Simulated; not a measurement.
The numbers below are computed, except where a source is named.
All-electron atom: Bk3+ in [Rn] 5f7 6f1 (not the ground configuration). Level of theory: Dirac Kohn-Sham, BLYP, spin-unpolarised, spherical densities, finite nucleus; open shells are shared between the two j in proportion to 2j + 1; Fermi nuclear charge, rms radius 5.82 fm (estimated from 0.836 A^(1/3) + 0.57 fm) (a radial shooting solver on a logarithmic mesh with Libxc functionals).

Unscreened Slater integrals over Kohn-Sham orbitals (eV). Large and small components are both included.

F0(6f7/2,6f7/2): 5.5481
F2(6f7/2,6f7/2): 3.0272
F4(6f7/2,6f7/2): 2.0328
F6(6f7/2,6f7/2): 1.5092
F0(6f7/2,6f5/2): 5.5760
F2(6f7/2,6f5/2): 3.0411
F4(6f7/2,6f5/2): 2.0407
G2(6f7/2,6f5/2): 3.0403
G4(6f7/2,6f5/2): 2.0404
G6(6f7/2,6f5/2): 1.5144
F0(6f7/2,5f7/2): 7.1448
F2(6f7/2,5f7/2): 1.1068
F4(6f7/2,5f7/2): 0.43453
F6(6f7/2,5f7/2): 0.26283
G0(6f7/2,5f7/2): 0.29571
G2(6f7/2,5f7/2): 0.32932
G4(6f7/2,5f7/2): 0.25572
G6(6f7/2,5f7/2): 0.20004
F0(6f7/2,5f5/2): 7.1554
F2(6f7/2,5f5/2): 1.0798
F4(6f7/2,5f5/2): 0.42275
G2(6f7/2,5f5/2): 0.32774
G4(6f7/2,5f5/2): 0.25308
G6(6f7/2,5f5/2): 0.19770
F0(6f5/2,6f5/2): 5.6045
F2(6f5/2,6f5/2): 3.0563
F4(6f5/2,6f5/2): 2.0498
F0(6f5/2,5f7/2): 7.2056
F2(6f5/2,5f7/2): 1.1223
F4(6f5/2,5f7/2): 0.43707
G2(6f5/2,5f7/2): 0.32005
G4(6f5/2,5f7/2): 0.25014
G6(6f5/2,5f7/2): 0.19605
F0(6f5/2,5f5/2): 7.2160
F2(6f5/2,5f5/2): 1.0940
F4(6f5/2,5f5/2): 0.42429
G0(6f5/2,5f5/2): 0.28518
G2(6f5/2,5f5/2): 0.31780
G4(6f5/2,5f5/2): 0.24709
F0(5f7/2,5f7/2): 21.832
F2(5f7/2,5f7/2): 10.906
F4(5f7/2,5f7/2): 7.1366
F6(5f7/2,5f7/2): 5.2444
F0(5f7/2,5f5/2): 22.086
F2(5f7/2,5f5/2): 11.035
F4(5f7/2,5f5/2): 7.2235
G2(5f7/2,5f5/2): 11.019
G4(5f7/2,5f5/2): 7.2149
G6(5f7/2,5f5/2): 5.3036
F0(5f5/2,5f5/2): 22.349
F2(5f5/2,5f5/2): 11.176
F4(5f5/2,5f5/2): 7.3206

The calculation behind this took 0.28 s of wall time on one thread (processor not recorded).
